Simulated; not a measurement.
Species: neutral dysprosium. Configuration: [Xe] 4f10 6s2. Method: Dirac Kohn-Sham, PBE, spin-unpolarised, spherical densities, point nucleus; open shells fill j = l - 1/2 first; computed with a radial shooting solver on a logarithmic mesh with Libxc functionals.

Spin-orbit splittings of the eigenvalues, e(l+1/2) - e(l-1/2), with zeta = 2 splitting/(2l+1) and mean radii in bohr:

shell  occ.  splitting (eV)  zeta (eV)  <r> j=l-1/2  <r> j=l+1/2
2p        6           800.3      533.5      0.07438      0.08143
3p        6           166.2      110.8       0.2238       0.2371
3d       10           36.29      14.51       0.2096       0.2138
4p        6           37.13      24.75       0.5404       0.5710
4d       10           6.721      2.688       0.6036       0.6145
4f       10          0.8741     0.2498       0.8724       0.8960
5p        6           4.673      3.115        1.474        1.582

Timing: the calculation behind this took 0.25 s on one thread of Arm Neoverse N1. The host was shared, so the time is rough.
